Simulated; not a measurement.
A geometry optimisation was started from the structure below. Al(Me)(OSiH3)2 (intended: SMILES [CH3][Al]([O][SiH3])[O][SiH3]), torsions set: O6-Al1-C2-H3 = 90 deg.

```xyz
15

Al     0.2368     0.3521     0.3199
C      1.1198     1.7067     1.4696
H      0.5669     1.8725     2.3942
H      1.2098     2.6603     0.9478
H      2.1317     1.3976     1.7338
O     -0.9072     0.8242    -0.8174
Si    -2.0064     1.2232    -1.9461
H     -3.3242     0.9076    -1.3903
H     -1.7339     0.4517    -3.1591
H     -1.8435     2.6610    -2.1793
O      0.6016    -1.2840     0.4459
Si     0.9200    -2.8772     0.5256
H     -0.3327    -3.5560     0.8665
H      1.9303    -3.0522     1.5742
H      1.4308    -3.2876    -0.7855
```
Charge 0, spin multiplicity 1.

Level of theory: PBE0/def2-TZVP, restricted.

After 49 energy evaluations the energy has fallen by 2.77 kcal/mol and the intended bonds are there. The end point (C1): not proven a minimum (small imaginary modes left: 12i cm⁻¹). The set torsions now read 85°.

Final geometry:
Bond lengths (Å): Al1–C2 1.934, Al1–O6 1.683, Al1–O11 1.682, C2–H3 1.095, C2–H4 1.093, C2–H5 1.092, O6–Si7 1.623, Si7–H8 1.488, Si7–H9 1.489, Si7–H10 1.488, O11–Si12 1.622, Si12–H13 1.488, Si12–H14 1.488, Si12–H15 1.488; angles (°): C2–Al1–O6 120.7, C2–Al1–O11 121.1, O6–Al1–O11 118.3, Al1–C2–H3 110.4, Al1–C2–H4 111.5, Al1–C2–H5 111.8, H3–C2–H4 107.0, H3–C2–H5 107.3, H4–C2–H5 108.7, Al1–O6–Si7 167.8, O6–Si7–H8 110.0, O6–Si7–H9 111.0, O6–Si7–H10 110.0, H8–Si7–H9 108.6, H8–Si7–H10 108.7, H9–Si7–H10 108.5, Al1–O11–Si12 170.2, O11–Si12–H13 110.5, O11–Si12–H14 110.1, O11–Si12–H15 110.4, H13–Si12–H14 108.5, H13–Si12–H15 108.7, H14–Si12–H15 108.6.

Bonds are judged by distance (1.2 times the sum of covalent radii, 1.32 for bridging hydrogen, 1.5 where pieces are held stiffly; atoms across a flat four-ring of two O, N, S or halogen bridges, and doubly bridged s-block atoms, are not joined).
